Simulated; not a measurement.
PBE against B3LYP (VWN5) for CH4F2Si2, multiplicity 1. Each level is taken at its own relaxed geometries (where no basis is named, def2-TZVP; DFT functionals carry a dispersion term only where D3 is named).

The structure compared is the lowest at B3LYP (VWN5) among those that both levels reach and that pass the checks made (modes over 15 cm⁻¹, clear bonding, no singlet with degenerate open orbitals and, where defined, T1 under 0.022 for singlets or 0.03 for open shells and <S²> within 0.1 of the pure value). Its geometry at B3LYP (VWN5):

```xyz
9

Si    -1.5849    -0.6994     0.1460
F      1.4559    -0.3048     1.4623
F      1.6554     1.9814     0.3161
Si     1.3302     0.4384     0.0492
C     -0.3507     0.2152    -0.5963
H     -2.9284    -0.8520    -0.4435
H     -1.4011    -1.4119     1.4200
H     -0.5902     0.6960    -1.5415
H      2.4139    -0.0630    -0.8122
```
Charge 0, spin multiplicity 1.

```csv
quantity,PBE,B3LYP (VWN5),PBE − B3LYP (VWN5)
C=[Si](F)[SiH2]F (C1) above F[SiH](F)C=[SiH2] (C1) (kcal/mol),13.8,16.6,-2.8
C=[SiH][SiH](F)F (Cs) above F[SiH](F)C=[SiH2] (C1) (kcal/mol),7.6,10.1,-2.5
C[Si](F)(F)[SiH] (C1) above F[SiH](F)C=[SiH2] (C1) (kcal/mol),9.4,11.0,-1.5
F[Si@@H]1C[Si@@H]1F (Cs) above F[SiH](F)C=[SiH2] (C1) (kcal/mol),4.4,9.9,-5.5
F/[SiH]=C\[SiH2]F (C1) above F[SiH](F)C=[SiH2] (C1) (kcal/mol),7.7,8.2,-0.4
FC(F)=[SiH][SiH3] (C1) above F[SiH](F)C=[SiH2] (C1) (kcal/mol),98.7,109.8,-11.1
mean C–H bond (Å),1.095,1.087,+0.008
shortest C–Si bond (Å),1.718,1.706,+0.011
longest C–Si bond (Å),1.821,1.814,+0.006
mean F–Si bond (Å),1.613,1.600,+0.012
mean Si–H bond (Å),1.487,1.473,+0.014
highest mode (cm⁻¹),3094,3144,-50
```

Energy differences are electronic, without zero-point terms. The ab initio and DFT runs are restricted. Only some starts were tried; other isomers or loose complexes may lie lower. Modes are matched by rank, not by symmetry. 

B3LYP (VWN5) is itself an approximate functional, so these are differences between two approximations. Differences are taken before rounding.
Bonds are judged by distance (1.2 times the sum of covalent radii, 1.32 for bridging hydrogen, 1.5 where pieces are held stiffly; atoms across a flat four-ring of two O, N, S or halogen bridges, and doubly bridged s-block atoms, are not joined).
